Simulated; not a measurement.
Reaction (ligand exchange at the Si–C bond): `FC([SiH3])(Cl)Cl` + `NC(N)O` → `NC(O)N[SiH3]` + `FC(Cl)Cl`

Gas-phase electronic energies from the program, PBE0-D4/def2-TZVP geometries. CCSD(T)/CBS adds triple-zeta CCSD(T) − MP2 to the extrapolated MP2 energy (def2 sets, frozen cores). Functionals use def2-TZVPP. Each species was taken in one conformer, which may not be the lowest.

CCSD(T)/CBS gives -14.7 kcal/mol.

Another level gave -14.8 kcal/mol. Which?
A. revPBE-D4/def2-TZVPP
B. PBE0-D4/def2-TZVPP
C. HF/def2-TZVPP
D. B2PLYP/def2-TZVPP

B. PBE0-D4 -14.8, B2PLYP -15.8, revPBE-D4 -13.4, HF/def2-TZVPP -19.3 kcal/mol.

What do rigid-rotor, harmonic-oscillator terms from PBE0-D4/def2-TZVP frequencies (298.15 K, 1 bar) make of the CCSD(T)/CBS value? (Best estimate.)

The calculation gave: ΔZPE = +0.7 kcal/mol, ΔH = -14.3 kcal/mol, ΔS = 7 J/(mol·K), ΔG = -14.8 kcal/mol.

Largest T1 diagnostic among the species: 0.012.

From PBE to PBE0 (25 % exact exchange), in def2-TZVPP and without D4, ΔE moves by −1.5 kcal/mol. Leaving LDA and LC-ωPBE aside and taking each functional with its dispersion term where it has one, the values, not all of them listed here, spread over 3.4 kcal/mol, from BHLYP-D4 to PBE-D4. In def2-TZVPP, CCSD(T) changes the Hartree–Fock value by +3.6 kcal/mol (the triples alone add +0.7 kcal/mol) and MP2 changes it by +3.5 kcal/mol.

CCSD(T)/CBS has its own doubt, a few kJ/mol and more with outer-core shells, so smaller differences from it don't rank the levels.

Wall-clock times of runs on species here (5 to 13 atoms): revPBE-D4/def2-TZVPP single point (4 runs), 1.2 to 2.4 s each; LC-wPBE/def2-TZVPP single point (3 runs), 1.8 to 3.1 s each; PBE0-D4/def2-TZVP relaxation (4 runs), 18 to 39 s each; PBE0-D4/def2-TZVP vibrational analysis (4 runs), 36 s to 3.2 min each. They ran on 2 to 4 threads of AMD EPYC 9B14 or Arm Neoverse V1 (where recorded). Some hosts were shared, so the times are rough. The program was a development build.
